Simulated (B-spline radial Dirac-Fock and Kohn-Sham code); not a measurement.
Electron momentum distribution of Pa²⁹⁺: Compton profiles

System: Pa²⁹⁺, [Kr] 4d10 4f14 5s2.

The run's input, task.json:

```json
{"items": [{
  "Z": 91,
  "q": 29,
  "cfg": [[1, 0, 2], [2, 0, 2], [2, 1, 6], [3, 0, 2], [3, 1, 6], [3, 2, 10], [4, 0, 2], [4, 1, 6], [4, 2, 10], [4, 3, 14], [5, 0, 2]],
  "A": 231,
  "rrms": 5.6995,
  "do": ["scatter"],
  "s": [0.0, 0.05, 0.1, 0.15, 0.2, 0.25, 0.3, 0.35, 0.4, 0.45, 0.5, 0.6, 0.7, 0.8, 0.9, 1.0, 1.1, 1.2, 1.4, 1.6, 1.8, 2.0, 2.5, 3.0, 3.5, 4.0, 5.0, 6.0],
  "pz": [0, 0.1, 0.2, 0.3, 0.4, 0.5, 0.6, 0.8, 1.0, 1.2, 1.4, 1.6, 1.8, 2.0, 2.5, 3.0, 4.0, 5.0, 7.0, 10.0, 15.0, 20.0, 30.0, 40.0, 60.0, 100.0],
  "hv_scatter": [1000, 5000, 10000, 17479.3, 20000, 100000, 200000, 500000]
}]}
```

Launch: `python xray_run.py task.json out`

Model: the impulse approximation on configuration-average Dirac-Fock orbitals. Program: a B-spline atomic structure program. pz is in atomic units of momentum; subshell profiles are per electron, for a selection of subshells; open shells are spread over both j values by their weights.

| pz | J total | J 2p3/2 | J 3p1/2 | J 4d5/2 | J 5s1/2 |
| --- | --- | --- | --- | --- | --- |
| 0 | 3.104 | 0.0154 | 0.0345 | 0.0602 | 0.206 |
| 0.3 | 3.093 | 0.0154 | 0.0345 | 0.0602 | 0.201 |
| 0.4 | 3.085 | 0.0154 | 0.0345 | 0.0602 | 0.198 |
| 0.5 | 3.074 | 0.0154 | 0.0345 | 0.0602 | 0.193 |
| 0.6 | 3.062 | 0.0154 | 0.0345 | 0.0602 | 0.188 |
| 0.8 | 3.031 | 0.0154 | 0.0345 | 0.0602 | 0.175 |
| 1 | 2.994 | 0.0154 | 0.0345 | 0.0602 | 0.160 |
| 1.2 | 2.952 | 0.0154 | 0.0345 | 0.0602 | 0.144 |
| 1.4 | 2.907 | 0.0154 | 0.0345 | 0.0602 | 0.127 |
| 1.6 | 2.861 | 0.0154 | 0.0345 | 0.0601 | 0.110 |
| 1.8 | 2.815 | 0.0154 | 0.0345 | 0.0601 | 0.0936 |
| 2 | 2.770 | 0.0154 | 0.0345 | 0.0601 | 0.0789 |
| 2.5 | 2.666 | 0.0154 | 0.0344 | 0.0598 | 0.0506 |
| 3 | 2.575 | 0.0154 | 0.0343 | 0.0593 | 0.0351 |
| 4 | 2.402 | 0.0154 | 0.0340 | 0.0566 | 0.0281 |
| 5 | 2.192 | 0.0154 | 0.0333 | 0.0510 | 0.0265 |
| 7 | 1.674 | 0.0153 | 0.0308 | 0.0335 | 0.0109 |
| 10 | 1.042 | 0.0150 | 0.0241 | 0.0110 | 0.00389 |
| 15 | 0.5239 | 0.0139 | 0.0113 | 0.00255 | 0.00173 |
| 20 | 0.2981 | 0.0120 | 0.00397 | 0.00235 | 0.000414 |
| 30 | 0.1200 | 0.00744 | 0.00127 | 0.000885 | 0.000274 |
| 40 | 0.05759 | 0.00390 | 0.00117 | 0.000224 | 7.16e-05 |
| 60 | 0.01895 | 0.000933 | 0.000492 | 1.65e-05 | 1.15e-05 |
| 100 | 0.004471 | 7.14e-05 | 6.42e-05 | < 1e-6 | 6.98e-06 |

J(0) = 3.104. The 5s1/2 subshell gives the largest part, 13 %.

Mean momentum ⟨p⟩ by subshell (a.u.): 1s1/2 109, 2s1/2 38.8, 2p1/2 50.4, 2p3/2 40.8, 3s1/2 19.3, 3p1/2 22.9, 3p3/2 20.1, 3d3/2 24.1, 3d5/2 23.3, 4s1/2 10.4, 4p1/2 11.7, 4p3/2 10.5, 4d3/2 11.9, 4d5/2 11.5, 4f5/2 12.7, 4f7/2 12.5, 5s1/2 5.96.

Values without a named source are computed, but for edge energies of neutral atoms, which are taken from tables.
